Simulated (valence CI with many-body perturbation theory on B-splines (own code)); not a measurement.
Fr47+: calculated level list

Method: valence CI with perturbative core correlation (CI+MBPT): four valence electrons over a frozen Dirac-Fock core [Kr], radial functions for each j: 7 s, 7 p, 8 d, 6 f, 4 g, 1 h, with the one-electron correlation potential Σ1, the two-electron term Σ2, the three-electron term Σ3, Breit, model QED; selected CI, second order for the rest, scaled by the run's own slope (own B-spline code, finite nucleus).

The last digits are not significant, and no measured levels were compared; by estimate large intervals hold to a few tenths of a per cent, small ones and those within an open d or f shell to about a per cent. Only levels of the ground parity were solved; by the run's estimate the other parity begins above the list, which can be wrong where configurations are misplaced.

Levels 1 to 31 of 31, with energies above the lowest level, (4d3/2^4) J=0. "Leading %" is the weight of the configuration and term that name the level; weights of strongly mixed levels are sums over their largest components and can fall short, so below about 35 % the name and the second component can differ from the true leading terms, or belong to a minority configuration. In the jj column 3d3/2^4 stands for four electrons in 3d with j = 3/2. Lifetimes count E1, E2, E3, M1 and M2 decay at the calculated energies, and are blank where another channel may lead or the interval is too uncertain; long ones can be off by a factor of two.

```csv
No.,Configuration,Term,J,E (cm⁻¹),Leading %,Second component,Lifetime,Leading jj
1,4d⁴,³P,0,0,61,24 % 4d⁴ ⁵D,,4d3/2^4 (99 %)
2,4d⁴,⁵D,1,312840,56,44 % 4d⁴ ³P,1.36 μs,4d3/2^3 4d5/2 (99 %)
3,4d⁴,³F,4,363530,28,25 % 4d⁴ ¹G,,4d3/2^3 4d5/2 (99 %)
4,4d⁴,⁵D,2,374180,29,19 % 4d⁴ ³D,273 μs,4d3/2^3 4d5/2 (97 %)
5,4d⁴,³F,3,386430,31,20 % 4d⁴ ³G,,4d3/2^3 4d5/2 (98 %)
6,4d⁴,⁵D,0,660940,67,23 % 4d⁴ ¹S,584 ns,4d3/2^2 4d5/2^2 (99 %)
7,4d⁴,⁵D,2,661020,57,13 % 4d⁴ ³P,799 ns,4d3/2^2 4d5/2^2 (97 %)
8,4d⁴,³H,4,675220,40,34 % 4d⁴ ⁵D,1.34 μs,4d3/2^2 4d5/2^2 (99 %)
9,4d⁴,⁵D,3,680150,49,29 % 4d⁴ ³G,1.36 μs,4d3/2^2 4d5/2^2 (97 %)
10,4d⁴,³H,5,698110,66,34 % 4d⁴ ³G,2.74 μs,4d3/2^2 4d5/2^2 (100 %)
11,4d⁴,¹I,6,712650,55,45 % 4d⁴ ³H,6.08 ms,4d3/2^2 4d5/2^2 (100 %)
12,4d⁴,³D,1,715330,44,39 % 4d⁴ ³P,1.43 μs,4d3/2^2 4d5/2^2 (98 %)
13,4d⁴,³F,3,727280,45,21 % 4d⁴ ³D,2.08 μs,4d3/2^2 4d5/2^2 (99 %)
14,4d⁴,³G,4,732550,52,40 % 4d⁴ ¹G,,4d3/2^2 4d5/2^2 (99 %)
15,4d⁴,³F,2,737650,34,29 % 4d⁴ ³P,4.44 μs,4d3/2^2 4d5/2^2 (98 %)
16,4d⁴,³F,2,786920,52,28 % 4d⁴ ³P,1.18 μs,4d3/2^2 4d5/2^2 (98 %)
17,4d⁴,³F,4,805900,65,29 % 4d⁴ ¹G,4.33 μs,4d3/2^2 4d5/2^2 (98 %)
18,4d⁴,¹D,2,855060,47,26 % 4d⁴ ³P,20.1 μs,4d3/2^2 4d5/2^2 (97 %)
19,4d⁴,¹S,0,920290,51,49 % 4d⁴ ³P,3.99 μs,4d3/2^2 4d5/2^2 (93 %)
20,4d⁴,⁵D,4,1024000,41,24 % 4d⁴ ³H,654 ns,4d3/2 4d5/2^3 (98 %)
21,4d⁴,³F,3,1027800,40,34 % 4d⁴ ⁵D,586 ns,4d3/2 4d5/2^3 (98 %)
22,4d⁴,³D,1,1047400,46,30 % 4d⁴ ³P,477 ns,4d3/2 4d5/2^3 (98 %)
23,4d⁴,³G,5,1055600,66,34 % 4d⁴ ³H,1.17 μs,4d3/2 4d5/2^3 (100 %)
24,4d⁴,³H,6,1059800,55,45 % 4d⁴ ¹I,1.41 μs,4d3/2 4d5/2^3 (100 %)
25,4d⁴,³F,2,1085100,45,37 % 4d⁴ ³P,752 ns,4d3/2 4d5/2^3 (98 %)
26,4d⁴,³D,3,1093300,37,30 % 4d⁴ ¹F,1.00 μs,4d3/2 4d5/2^3 (99 %)
27,4d⁴,¹S,0,1120200,70,24 % 4d⁴ ³P,1.28 μs,4d3/2 4d5/2^3 (91 %)
28,4d⁴,³P,1,1148400,87,10 % 4d⁴ ³D,840 ns,4d3/2 4d5/2^3 (99 %)
29,4d⁴,³F,3,1150000,63,33 % 4d⁴ ¹F,1.17 μs,4d3/2 4d5/2^3 (100 %)
30,4d⁴,¹G,4,1154300,63,24 % 4d⁴ ³F,1.08 μs,4d3/2 4d5/2^3 (98 %)
31,4d⁴,¹D,2,1165900,56,26 % 4d⁴ ³P,1.17 μs,4d3/2 4d5/2^3 (94 %)
```

The ionisation energy to 4d³ ⁴F3/2 of the next ion comes out as 2565.5 eV (NIST: 2564 ± 4 eV (theoretical)). All 31 levels together are meant to be complete up to 1212600 cm⁻¹.

The run behind this took 45 s on one thread of Arm Neoverse V2. The host was shared, so the time is rough.
